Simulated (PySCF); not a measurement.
NICS in rings of unrelated molecules.

NICS is the negative of the GIAO shielding at a point without a nucleus: at the ring centre (0) and 1 Å above and below it (1); zz is the component along the ring normal. Level: GIAO PBE0/pcSseg-1 (PySCF, non-relativistic, gas phase) on the GFN2-xTB geometries, one conformer each. Atom numbers follow the mapped SMILES.

Question: Order these rings by mean NICS(1)zz, lowest (most negative) first (ppm).
A. ring C2–O3–C4–C5 in `[CH3:1][C@@H:2]1[O:3][CH2:4][C:5]1=[O:6]`
B. ring C4–N5–C6–C7–N8 in `[F:1][CH2:2][O:3][c:4]1[n:5][cH:6][cH:7][nH:8]1`
C. ring C3–C4–C5–C6–C8 in `[CH:1]#[C:2][C+:3]1[CH:4]=[CH:5][C:6](=[CH2:7])[C@H:8]1[F:9]` (charge +1)
D. ring C3–C4–C5–C8–O9 in `[CH2:1]=[CH:2][c:3]1[cH:4][c:5]([S:6][SiH3:7])[cH:8][o:9]1`
E. ring N5–C6–C7–C8–Si9 in `[CH3:1][C:2]([CH3:3])([CH3:4])[N:5]1[CH2:6][CH2:7][CH2:8][SiH2:9]1`
F. ring P4–C6–C7–O8–C9–C10 in `[CH2:1]=[C:2]([CH3:3])[P:4]1(=[O:5])[CH2:6][CH2:7][O:8][CH2:9][CH2:10]1`
G. ring C7–C8–C9–C10 in `[CH3:1]/[CH:2]=[CH:3]/[P@:4](=[O:5])([OH:6])[CH:7]1[CH2:8][CH2:9][CH2:10]1`

Answer: B (-26.7), D (-22.2), C (-4.6), E (-1.6), A (0.5), G (2.7), F (3.7).

```csv
SMILES,ring,NICS(0),NICS(1),NICS(1)zz,HOMA,rms pucker (Å),ring atoms with four or more neighbours
FCOc1ncc[nH]1,5-membered ring with 2 N; formal bonds all aromatic,-12.9,-9.9,-26.7,0.87,0.00,0
C=Cc1cc(S[SiH3])co1,5-membered ring with O; formal bonds all aromatic,-10.6,-9.4,-22.2,0.51,0.00,0
C#C[C+]1C=CC(=C)[C@H]1F,"5-membered carbocycle; formal bonds 1 double, 4 single",2.4,-4.5,-4.6,–,0.05,1
CC(C)(C)N1CCC[SiH2]1,5-membered ring with N and Si; formal bonds all single,-6.5,-3.4,-1.6,–,0.17,4
C[C@@H]1OCC1=O,4-membered ring with O; formal bonds all single,6.4,0.4,0.5,–,0.00,2
C/C=C/[P@](=O)(O)C1CCC1,4-membered carbocycle; formal bonds all single,0.6,0.0,2.7,–,0.08,4
C=C(C)P1(=O)CCOCC1,6-membered ring with O and P; formal bonds all single,-1.4,-1.3,3.7,–,0.27,5
```

NICS(0) gives another order. The isotropic NICS(1) gives another order. HOMA uses Krygowski's 1993 parameters; it is left out where a ring has a four-coordinate atom, a triple bond, no multiple bond or a kind of bond without parameters. NICS(1) and NICS(1)zz are means over the two faces.

Timing: 7 timed runs behind this (PBE0/pcSseg-1 NMR shielding; inputs of 12 to 26 atoms) took 14 s to 2.6 min of wall time each (median 73 s), on one thread of various Arm Neoverse and Intel Xeon processors (where recorded). Some hosts were shared with other jobs, which can slow a run.
